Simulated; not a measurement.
Cartesian coordinates in Å:
```
C 0.669 -0.690 1.407
Si 0.944 0.602 0.091
C 1.430 -0.156 -1.538
S -0.793 1.873 -0.178
Si -2.380 0.519 0.115
Cl -2.319 -1.092 -1.174
H -0.066 -1.435 1.097
H 0.337 -0.242 2.345
H 1.613 -1.211 1.593
H 1.982 1.570 0.535
H 2.358 -0.726 -1.428
H 1.589 0.616 -2.293
H 0.650 -0.830 -1.898
H -2.384 -0.062 1.476
H -3.629 1.264 -0.150
```

The species carries charge 0 and has multiplicity 1.

**Question.** List the PBE0/def2-TZVPP orbital energies in eV (the Gaussian-basis code of the program). (Best estimate.)

**Answer.** The calculation gave: Occupied: -2767.42, -2422.15, -1804.03, -1803.00, -278.00, -277.85, -259.28, -217.55, -197.55, -197.42, -197.42, -161.35, -161.30, -161.22, -146.21, -145.26, -100.92, -100.87, -100.83, -99.97, -99.90, -99.88, -23.21, -20.69, -19.76, -19.46, -15.07, -13.65, -12.15, -11.96, -11.52, -11.43, -11.12, -10.82, -10.49, -9.50, -9.38, -9.28, -8.92, -8.54, -7.54. Lowest empty: 0.03, 0.27, 0.65, 0.83, 1.27, 1.45, 1.95, 2.12.
